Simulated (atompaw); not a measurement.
**Pseudopotential generation for Ac: PAW (atompaw), LDA (PW92), scalar-relativistic.**

* Element: Ac (Z = 89)
* Generator: atompaw 4.2.0.5
* Type: PAW
* Functional: LDA (PW92)
* Relativity: scalar-relativistic
* Frozen core: [Xe] 4f14 5d10
* Valence charge: 11
* Reference configuration: 5f0 6s2 6p6 6d1 7s1.75 7p0 (charge +0.25)
* Partial waves: 6s (bound): rc 1.80 bohr; 7s (bound): rc 3.00 bohr; 6p (bound): rc 2.80 bohr; 7p (bound, empty): rc 3.00 bohr; 6d (bound): rc 3.00 bohr; 6d channel at 0.05 Ry: rc 3.00 bohr; 5f (bound, empty): rc 1.40 bohr; 5f channel at 2.2 Ry: rc 3.00 bohr
* Local potential: bessel scheme, radius 2.00 bohr
* Core correction: smooth core density matched at 2.00 bohr
* Augmentation charge: besselshape compensation charge, radius 2.50 bohr; PAW radius 3.00 bohr; waves and projectors: custom polynom2 7 10 vanderbiltortho

Calculated quality:

```
Cutoffs needed                                           : 21 Ry and 50 Ry (the cutoffs (Ry, on a coarse ladder) from which the occupation-weighted sum of valence levels, in a spherical-Bessel basis at the reference potential, stays within 10 and 1 mRy of its value at 400 Ry) The cutoffs count occupied waves only; the empty 5f level needs 230 Ry at the loose tolerance.
Ghost test                                               : no extra level below or beside the all-electron valence levels (s, p, d, f tested) (spherical-Bessel basis up to 400 Ry, 20 bohr box)
Lowest eigenvalue of the overlap operator                : 0.39 (s channel)
Overlap eigenvalues printed by atompaw (projector basis) : 0.313, 0.619, 0.78, 1.54, 750, 752, 8.96e+03, 5.46e+04
Share of each valence orbital outside the PAW sphere     : 6s 1 %, 7s 82 %, 6p 7 %, 7p 95 %, 6d 56 %, 5f 17 %
```

Generation and tests took about 14 s on one core of a shared server CPU.
